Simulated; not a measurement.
Reactions of `C[O][SnH]([SH])[Cl]`.

Calculated with an electronic-structure code (gas phase, PBE0-D4/def2-TZVP geometries, no zero-point term in ΔE). CCSD(T)/CBS adds triple-zeta CCSD(T) − MP2 to the extrapolated MP2 energy (def2 sets, frozen cores). This one scheme is used for every species. Functionals use def2-TZVPP. def2 core potentials past Kr. For Ge, Sn outer-core shells are correlated without core-valence functions, which leaves a few kJ/mol of doubt a bond. Scalar relativity is left out up to krypton. Each species was taken in one conformer, which may not be the lowest.

| reaction | ωB97M-V (kcal/mol) | r2SCAN-D4 (kcal/mol) | HF/CBS(def2) (kcal/mol) | CCSD(T)/CBS(def2) (kcal/mol) |
| --- | --- | --- | --- | --- |
| `C[O][SnH]([SH])[Cl]` + `FB(F)O[SiH3]` → `C[O][SnH]([F])[Cl]` + `FB(S)O[SiH3]` | 21.0 | 20.2 | 23.5 | 21.1 |
| `C[O][SnH]([SH])[Cl]` + `C[O][Ge]([F])([SH])[Cl]` → `C[O][SnH]([SH])[O]C` + `[F][Ge]([SH])([Cl])[Cl]` | 11.3 | 11.2 | 14.0 | 11.2 |
| `C[O][SnH]([SH])[Cl]` → CH₃OH + `[SH][Sn][Cl]` | -2.2 | -2.3 | -4.6 | -0.9 |
| `C[O][SnH]([SH])[Cl]` + H₂O → `C[O][SnH]([OH])[Cl]` + H₂S | 9.6 | 9.7 | 7.4 | 10.3 |
| `C[O][SnH]([SH])[Cl]` + CH₃NH₂ → `C[NH][SnH]([Cl])[O]C` + H₂S | 15.8 | 16.8 | 16.5 | 15.0 |
| `C[O][SnH]([SH])[Cl]` + `O[Si](O)(F)O[SiH3]` → `[F][SnH]([SH])[Cl]` + `CO[Si](O)(O)O[SiH3]` | 1.8 | 2.1 | 1.5 | 3.7 |
| `C[O][SnH]([SH])[Cl]` + `B[SiH2]N=C` → `[BH2][SnH]([Cl])[O]C` + `C=N[SiH2]S` | -3.8 | -2.7 | -4.1 | -3.3 |
| `C[O][SnH]([SH])[Cl]` + `FBO[SiH3]` → `C[O][SnH]([Cl])[O][SiH3]` + `FBS` | 22.4 | 21.7 | 24.2 | 21.3 |
| `C[O][SnH]([SH])[Cl]` + CH₄ → `C[O][SnH]([CH3])[SH]` + HCl | 26.9 | 28.2 | 30.4 | 26.0 |
| `C[O][SnH]([SH])[Cl]` + `C[S][Ge][F]` → `C[O][SnH]([Cl])[S]C` + `[F][Ge][SH]` | 1.1 | 1.5 | 0.3 | 0.6 |

Largest T1 diagnostic: 0.015, for `[SH][Sn][Cl]`.

Wall-clock times of runs on species here (2 to 15 atoms): PBE0-D4/def2-TZVPP single point (29 runs), 0.2 to 10 s each on 2 to 4 threads, plus one NVIDIA H100 GPU for 7 of the runs; PBE0-D4/def2-TZVP vibrational analysis (20 runs), 0.8 s to 3.5 min each on 2 to 4 threads. They ran on various AMD EPYC, Arm Neoverse and Intel Xeon processors (where recorded). Some hosts and some GPUs were shared, and the program was a development build.
